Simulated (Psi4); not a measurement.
HO$_{3}$S, charge -1, singlet, at a GFN2-xTB geometry (a state made from the parent by changing its charge) (the bisulfite anion, HOSO2-, in the gas phase).

Input for Psi4:
```
memory 2 GB

molecule {
-1 1
  O    -0.30337657    1.37094129    0.14916757
  S    -0.22682072   -0.02602722   -0.35122204
  O    -0.98528832   -0.96344190    0.49967529
  O     1.51716200   -0.40113072   -0.00777511
  H     1.80115449    0.36548603    0.49101065
}

set basis def2-tzvp

energy('scf')
print_variables()
```

What does this run give for the total energy, number of basis functions, nuclear repulsion energy?


- total energy = -16947.6703 eV
- number of basis functions = 136
- nuclear repulsion energy = 180.1942 Eh
